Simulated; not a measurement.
An input meant for GaCp* (C₁₀H₁₅Ga) (charge 0, singlet).

```yaml
crystal:
  periodic: [false, false, false]
  atoms:
    - {symbol: Ga, position_ang: [-0.010077, -0.006391, -2.095710]}
    - {symbol: C, position_ang: [-0.626894, -0.498528, 0.062890]}
    - {symbol: C, position_ang: [-0.926894, -0.798528, 0.012890]}
    - {symbol: C, position_ang: [0.473574, -1.128659, 0.008065]}
    - {symbol: C, position_ang: [1.050172, -2.512470, 0.085151]}
    - {symbol: C, position_ang: [1.219980, 0.101260, 0.000233]}
    - {symbol: C, position_ang: [2.714068, 0.229572, 0.068442]}
    - {symbol: C, position_ang: [0.280674, 1.191503, 0.001244]}
    - {symbol: C, position_ang: [0.628261, 2.650175, 0.070933]}
    - {symbol: C, position_ang: [-1.046192, 0.635333, 0.009969]}
    - {symbol: C, position_ang: [-2.328745, 1.411277, 0.089316]}
    - {symbol: H, position_ang: [-2.318848, -2.007005, 1.155454]}
    - {symbol: H, position_ang: [-1.815347, -2.741236, -0.390706]}
    - {symbol: H, position_ang: [-2.982370, -1.387136, -0.380452]}
    - {symbol: H, position_ang: [2.059493, -2.566136, -0.368988]}
    - {symbol: H, position_ang: [0.412553, -3.257408, -0.431689]}
    - {symbol: H, position_ang: [1.150831, -2.849937, 1.140480]}
    - {symbol: H, position_ang: [3.075998, 1.141141, -0.447815]}
    - {symbol: H, position_ang: [3.066374, 0.293180, 1.121815]}
    - {symbol: H, position_ang: [3.226100, -0.638877, -0.391547]}
    - {symbol: H, position_ang: [1.583977, 2.873840, -0.443889]}
    - {symbol: H, position_ang: [0.741790, 2.988492, 1.124706]}
    - {symbol: H, position_ang: [-0.154454, 3.285219, -0.389578]}
    - {symbol: H, position_ang: [-2.235992, 2.413038, -0.375261]}
    - {symbol: H, position_ang: [-2.639506, 1.571138, 1.145535]}
    - {symbol: H, position_ang: [-3.163617, 0.885956, -0.416169]}
basis:
  gaussian: {orbitals: def2-SVPD}
hamiltonian: {xc: {name: r2SCAN}, dispersion: d3bj}
scf: {lower_state_search: off}
output: {forces: true}
```

```sh
$ dft run in.yaml --threads 4 --pin off --events-out ev --progress --plain --max-ram 6963MiB
```

It prints (some lines left out):

```
Warning: the engine holds no damping parameters fitted to this dispersion correction and functional, so the run takes those fitted to r2scan beside the three-body term, which d3bj leaves out (hamiltonian.dispersion, under Limitations)
Functional definition: r2SCAN
3065 factors; their error is unknown
mean field evaluation 1: about -62626.7954 eV, gradient 1.9e2 eV
mean field evaluation 2: about -61091.6366 eV, gradient 5.5e2 eV
mean field evaluation 4: about -62656.5587 eV, gradient 1.0e2 eV
mean field evaluation 8: about -62739.2546 eV, gradient 1.8e1 eV
mean field evaluation 16: about -62740.8031 eV, gradient 1.7e-1 eV
a density is far from that of the atoms, so the factors are made again for it
3630 factors; integrals over basis functions are off by at most 9.3e-4 eV
mean field -62740.63324504 eV, -2305.6757446266 hartree, gradient 2.6e-6 eV, S^2 0.000000; 0 other end points of the search recorded, 0 dependent functions left out
reference -62740.63326856 eV, -2305.6757454909 hartree; 53, 53 occupied and 305, 305 virtual orbitals, 3630 factors
Total energy: -62740.90288932 eV, -2305.6856538713 hartree
Atom 0 at    -0.010077    -0.006391    -2.095710 Å, force     0.537397     0.397902    -1.562734 eV/Å
Atom 1 at    -0.626894    -0.498528     0.062890 Å, force   745.904753   749.811605   129.059104 eV/Å
Atom 2 at    -0.926894    -0.798528     0.012890 Å, force  -765.351468  -772.905893  -125.412411 eV/Å
Atom 3 at     0.473574    -1.128659     0.008065 Å, force    18.744753    -4.453010    -1.860801 eV/Å
Atom 4 at     1.050172    -2.512470     0.085151 Å, force    -1.380985    -0.634456     1.019086 eV/Å
Atom 5 at     1.219980     0.101260     0.000233 Å, force     1.641865     3.231845     0.226937 eV/Å
Atom 6 at     2.714068     0.229572     0.068442 Å, force    -0.014086    -0.073706     0.116490 eV/Å
Atom 7 at     0.280674     1.191503     0.001244 Å, force     3.510202     2.192698     0.111495 eV/Å
Atom 8 at     0.628261     2.650175     0.070933 Å, force     0.096706    -0.031362     0.013915 eV/Å
Atom 9 at    -1.046192     0.635333     0.009969 Å, force    -1.100184    23.920774    -2.043330 eV/Å
Atom 10 at    -2.328745     1.411277     0.089316 Å, force    -0.890829    -1.316131     1.042161 eV/Å
Atom 11 at    -2.318848    -2.007005     1.155454 Å, force    -1.871243     2.249398     0.895954 eV/Å
Atom 12 at    -1.815347    -2.741236    -0.390706 Å, force    -0.411129     0.545090    -2.945214 eV/Å
Atom 13 at    -2.982370    -1.387136    -0.380452 Å, force     1.156642    -2.847015     1.866810 eV/Å
Atom 14 at     2.059493    -2.566136    -0.368988 Å, force    -0.476604     0.608846    -0.055258 eV/Å
Atom 15 at     0.412553    -3.257408    -0.431689 Å, force    -0.040142     0.221709     0.041168 eV/Å
Atom 16 at     1.150831    -2.849937     1.140480 Å, force     0.071293     0.019733    -0.277675 eV/Å
Atom 17 at     3.075998     1.141141    -0.447815 Å, force    -0.276755    -0.296139     0.094949 eV/Å
Atom 18 at     3.066374     0.293180     1.121815 Å, force    -0.163677    -0.070073    -0.257890 eV/Å
Atom 19 at     3.226100    -0.638877    -0.391547 Å, force    -0.221124     0.294459     0.144780 eV/Å
Atom 20 at     1.583977     2.873840    -0.443889 Å, force    -0.300639    -0.174575     0.088880 eV/Å
Atom 21 at     0.741790     2.988492     1.124706 Å, force    -0.096058    -0.153226    -0.273611 eV/Å
Atom 22 at    -0.154454     3.285219    -0.389578 Å, force     0.232134    -0.261190     0.134589 eV/Å
Atom 23 at    -2.235992     2.413038    -0.375261 Å, force     0.488303    -0.568276    -0.070489 eV/Å
Atom 24 at    -2.639506     1.571138     1.145535 Å, force    -0.011741     0.008840    -0.273560 eV/Å
Atom 25 at    -3.163617     0.885956    -0.416169 Å, force     0.222616     0.282153     0.176657 eV/Å
Dipole moment:     1.189748     1.182636    -0.019483 e Å
Checks for a lower state left out: stability, starts, cluster_reference, orbital_swaps, neighbouring_geometries, increment
```

**Question.** Something in this input is off. What?

**Answer.** One atom was put on top of another. The calculation finished and met its thresholds. The result belongs to that input, not to the species as meant.

Cost: the run behind this (26 atoms in its input) took 43 s of wall time on 4 threads of Arm Neoverse V2. The host was shared, so the time is rough. The program was a development build.
